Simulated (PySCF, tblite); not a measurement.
Isomers of C5H13FSi, one GFN2-xTB conformer each. Single-point energies are computed at PBE0/pcSseg-1 (PySCF, gas phase, no added dispersion term), electronic only.

Question: Rank them by PBE0/pcSseg-1 energy, lowest first (kJ/mol).
A. `[CH3:1][C@H:2]([F:3])[CH2:4][CH2:5][CH2:6][SiH3:7]` with C1–C2–C4–C5 -177°, C2–C4–C5–C6 180°, C4–C5–C6–Si7 179°
B. `[CH3:1][CH2:2][SiH:3]([CH2:4][CH3:5])[CH2:6][F:7]` with C1–C2–Si3–C4 -61°, C2–Si3–C4–C5 179°, C2–Si3–C6–F7 -174°

Answer: B (0.0), A (6.8).

Neighbours about 10 kJ/mol apart or less (CC[SiH](CC)CF and C[C@H](F)CCC[SiH3]) can change places with a better method, another conformer or zero-point energy. GFN2-xTB itself gives, in the same order: 74.5, 0.0. GFN2-xTB puts C[C@H](F)CCC[SiH3] lowest instead.

Q: Which frontier levels, dipoles and rotational constants go with these structures?

A: 
```csv
SMILES,"HOMO (eV, PBE0/pcSseg-1)",LUMO (eV),dipole (D),"A, B, C (MHz)"
CC[SiH](CC)CF,-7.95,1.09,2.15,"2551, 1326, 938.4"
C[C@H](F)CCC[SiH3],-8.33,0.91,1.99,"6198, 683.4, 641.8"
```

Q: What happens when harmonic zero-point energies from GFN2-xTB frequencies are added?

A: 
```csv
SMILES,ZPE (kJ/mol),electronic (kJ/mol),with ZPE (kJ/mol)
CC[SiH](CC)CF,440.6,0.0,2.1
C[C@H](F)CCC[SiH3],431.7,6.8,0.0
```

The zero-point energies span 8.9 kJ/mol. C[C@H](F)CCC[SiH3] becomes the lowest.

Q: As an exercise, what shares would exp(−E/RT) give at 1000 K from these electronic energies alone (no entropy, no degeneracies)?

A: RT = 8.314 kJ/mol: CC[SiH](CC)CF 69.4 %, C[C@H](F)CCC[SiH3] 30.6 %.

Wall-clock times with 20 atoms in the input: PBE0/pcSseg-1 NMR shielding in PySCF (2 runs), 54 to 63 s each. They ran on one thread of Arm Neoverse N1. The hosts were shared with other jobs.
